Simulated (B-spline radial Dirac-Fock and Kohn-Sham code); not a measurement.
## Two-hole binding energies of Fm⁷⁹⁺

System: Fm⁷⁹⁺, configuration [Ar] 3d3.

Level of theory: Dirac-Fock energy differences between relaxed states, corrected for Breit and QED terms; a radial B-spline solver. U is the two-hole binding energy less the two single-hole energies, the effective repulsion of the holes after relaxation. Each two-hole energy is an average over J within one jj subconfiguration.

| holes | E(a) (eV) | E(b) (eV) | E(ab) (eV) | U (eV) |
| --- | --- | --- | --- | --- |
| 1s⁻² | 148846.4 | 148846.4 | 300213.2 | 2520.5 |
| 1s⁻¹ 2p1/2⁻¹ | 148846.4 | 33414.9 | 183139.1 | 877.9 |
| 1s⁻¹ 2p3/2⁻¹ | 148846.4 | 27563.9 | 177031.8 | 621.5 |
| 1s⁻¹ 3p1/2⁻¹ | 148846.4 | 12834.8 | 162021.4 | 340.2 |
| 2s⁻¹ 2p1/2⁻¹ | 34298.9 | 33414.9 | ? | ? |
| 2s⁻¹ 2p3/2⁻¹ | 34298.9 | 27563.9 | 62286.9 | 424.1 |
| 2p3/2⁻² | 27563.9 | 27563.9 | 55587.9 | 460.1 |
| 2s⁻¹ 3p1/2⁻¹ | 34298.9 | 12834.8 | 47398.4 | 264.7 |
| 2s⁻¹ 3p3/2⁻¹ | 34298.9 | 11299.2 | 45832.5 | 234.5 |
| 2p1/2⁻¹ 3p3/2⁻¹ | 33414.9 | 11299.2 | 44959.6 | 245.5 |
| 2p3/2⁻¹ 3s⁻¹ | 27563.9 | 13202.9 | 41010.3 | 243.5 |
| 2p3/2⁻¹ 3p1/2⁻¹ | 27563.9 | 12834.8 | 40661.3 | 262.6 |
| 3p1/2⁻² | 12834.8 | 12834.8 | 25879.9 | 210.2 |
| 3p3/2⁻² | 11299.2 | 11299.2 | 22774.6 | 176.2 |

Task: Give the missing two-hole energy and U.

Result: E(ab) = 68195.3 eV and U = 481.6 eV.

Values without a named source are computed, but for edge energies of neutral atoms, which are taken from tables.
